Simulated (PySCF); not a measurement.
The geometry has Ih symmetry (within 0.05 Å) and had no frequency check at the DFT level, so a distortion to lower symmetry isn't ruled out.

Delta-SCF ions had no search for a lower state. 

Cartesian coordinates (Å):
```xyz
41

Si     0.2753     3.2831    -0.0015
Si     1.5312     2.3367     1.7463
Si     1.0502     2.3754    -2.0273
Si     2.7850     0.8679    -1.5314
Si     3.0824     0.8440     0.8008
Si    -1.9658     2.6292     0.2775
Si     0.0664     1.0979     3.1056
Si    -2.0949     1.2787     2.1978
Si    -0.7121     1.1604    -3.0001
Si    -2.5760     1.3173    -1.5757
Si     2.0950    -1.2787    -2.1978
Si    -0.0663    -1.0979    -3.1056
Si     2.5761    -1.3173     1.5757
Si     1.9659    -2.6292    -0.2775
Si     0.7121    -1.1603     3.0001
Si    -2.7849    -0.8678     1.5313
Si    -1.0501    -2.3752     2.0272
Si    -3.0822    -0.8440    -0.8008
Si    -1.5312    -2.3366    -1.7462
Si    -0.2752    -3.2830     0.0015
H      0.4010     4.7803    -0.0022
H      2.2296     3.4025     2.5426
H      1.5291     3.4586    -2.9518
H      4.0551     1.2636    -2.2298
H      4.4881     1.2290     1.1660
H     -2.8623     3.8284     0.4041
H      0.0967     1.5987     4.5219
H     -3.0503     1.8618     3.2001
H     -1.0368     1.6897    -4.3683
H     -3.7507     1.9181    -2.2945
H      3.0505    -1.8617    -3.2001
H     -0.0965    -1.5986    -4.5219
H      3.7509    -1.9180     2.2944
H      2.8626    -3.8282    -0.4041
H      1.0371    -1.6895     4.3683
H     -4.0550    -1.2634     2.2298
H     -1.5289    -3.4585     2.9518
H     -4.4880    -1.2288    -1.1660
H     -2.2294    -3.4024    -2.5426
H     -0.4007    -4.7803     0.0021
F     -0.0027    -0.0020     0.0007
```
Charge -1, spin multiplicity 1.

Q: What HOMO, total energy and vertical detachment energy (Delta-SCF) does PySCF with ωB97X-D3(BJ)/def2-SVPD // B3LYP-D3(BJ)/def2-SVP give?

A: 
- HOMO: -6.16 eV
- total energy: -5900.9609 Ha
- vertical detachment energy (Delta-SCF): 5.83 eV
